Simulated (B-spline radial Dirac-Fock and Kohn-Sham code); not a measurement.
**Elastic and transport cross sections of fermium for electrons**

These are calculated numbers from a B-spline atomic structure program; the model is relativistic (Dirac) partial waves in the static field of the Dirac-Fock atom with Furness-McCarthy exchange, without polarisation or absorption potentials. σ_tr1 and σ_tr2 weight the cross section with 1 − P₁ and 1 − P₂ of cos θ; "backward" is the share scattered beyond 90°.

```
energy (eV)  σ (a₀²)  σ_tr1 (a₀²)  σ_tr2 (a₀²)  σ/σ_tr1  backward (%)
       6140     5.09        0.414        0.529     12.3           2.9
       6430     4.97        0.390        0.504     12.7           2.7
       6860     4.81        0.358        0.472     13.4           2.5
       8220     4.37        0.282        0.390     15.5           2.1
      10000     3.94        0.216        0.314     18.2           1.7
      18700     2.79       0.0902        0.149     31.0          0.89
      18800     2.78       0.0895        0.148     31.1          0.88
      20000     2.69       0.0819        0.137     32.8          0.83
      22200     2.53       0.0705        0.120     35.9          0.75
      24600     2.39       0.0608        0.105     39.3          0.68
      30000     2.13       0.0456       0.0815     46.6          0.56
      36500     1.90       0.0343       0.0629     55.4          0.45
      46600     1.65       0.0240       0.0453     68.6          0.35
      50000     1.58       0.0216       0.0412     73.1          0.33
      51800     1.55       0.0205       0.0393     75.4          0.31
      59700     1.43       0.0167       0.0324     85.5          0.27
      88300     1.14      0.00938       0.0190      122          0.17
     100000     1.06      0.00781       0.0160      136          0.15
     103000     1.05      0.00748       0.0154      140          0.15
     133000    0.911      0.00514       0.0108      177          0.11
     200000        ?            ?            ?        ?             ?
     300000    0.624      0.00157      0.00354      397         0.039
```

Problem. Fill in the row for 200 keV.

Solution. σ = 0.743 a₀², σ_tr1 = 0.00283 a₀², σ_tr2 = 0.00617 a₀², σ/σ_tr1 = 262, backward 0.066 %. The ratio σ/σ_tr1 is roughly the number of elastic collisions that randomise the direction.
